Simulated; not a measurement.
`[CH3][GeH2]/[N]=C\O` → `[CH3][Ge]1([OH])[CH2][NH]1`  (isomerisation)

Program: an electronic-structure code. Geometries: PBE0-D4/def2-TZVP. ΔE: electronic, gas phase. CCSD(T)/CBS adds triple-zeta CCSD(T) − MP2 to the extrapolated MP2 energy (def2 sets, frozen cores). DFT in def2-TZVPP. For Ge outer-core shells are correlated without core-valence functions, which leaves a few kJ/mol of doubt a bond. Scalar relativity is left out up to krypton. Each species was taken in one conformer, which may not be the lowest.

`[CH3][GeH2]/[N]=C\O`:

```xyz
12

C    -0.231   -0.837    1.879
Ge    0.727   -0.333    0.267
N    -0.019    1.247   -0.337
C    -0.474    1.447   -1.489
O    -0.532    0.619   -2.552
H    -0.191   -0.014    2.593
H    -1.275   -1.046    1.643
H     0.215   -1.724    2.331
H     0.629   -1.473   -0.793
H     2.215   -0.056    0.531
H    -0.912    2.409   -1.769
H    -0.152   -0.237   -2.305
```

`[CH3][Ge]1([OH])[CH2][NH]1`:

Cartesian coordinates in Å:
```
C 1.132 1.485 0.201
Ge 0.323 -0.238 -0.102
O 1.514 -1.285 -0.892
C -1.278 -0.907 0.693
N -1.389 -0.497 -0.751
H 2.023 1.370 0.819
H 1.418 1.928 -0.753
H 0.424 2.139 0.710
H 1.079 -2.025 -1.325
H -1.448 -1.967 0.866
H -1.778 -0.283 1.434
H -2.021 0.279 -0.902
```

Q: Is it downhill or uphill in electronic energy at CCSD(T)/CBS, and by how much? (Best estimate.)

A: the program gave: Uphill: ΔE = +4.8 kcal/mol.

Q: What do these levels give: PBE, r2SCAN, CCSD(T)/def2-TZVPP, MP2/def2-QZVPP, SCS-MP2/def2-QZVPP, HF/CBS(def2)? (Best estimate.)

A: the program gave: PBE 8.4, r2SCAN 8.3, CCSD(T)/def2-TZVPP 7.0, MP2/def2-QZVPP 2.9, SCS-MP2/def2-QZVPP 5.0, HF/CBS(def2) 14.7 kcal/mol.

Largest T1 diagnostic among the species: 0.013.

In def2-TZVPP, CCSD(T) changes the Hartree–Fock value by −8.1 kcal/mol (the triples alone add −0.2 kcal/mol) and MP2 changes it by −10.9 kcal/mol. From PBE to PBE0 (25 % exact exchange), in def2-TZVPP and without D4, ΔE moves by −0.9 kcal/mol.

Wall-clock times of runs on species here (12 atoms): PBE0-D4/def2-TZVPP single point (2 runs), 3.9 to 4.1 s each; PBE0-D4/def2-TZVP relaxation (2 runs), 35 to 45 s each; MP2/def2-QZVPP single point (2 runs), 37 to 45 s each; CCSD(T)/def2-TZVPP single point (2 runs), 6.6 to 6.7 min each. They ran on 4 threads of Arm Neoverse V1. The hosts were shared with other jobs. The program was a development build.
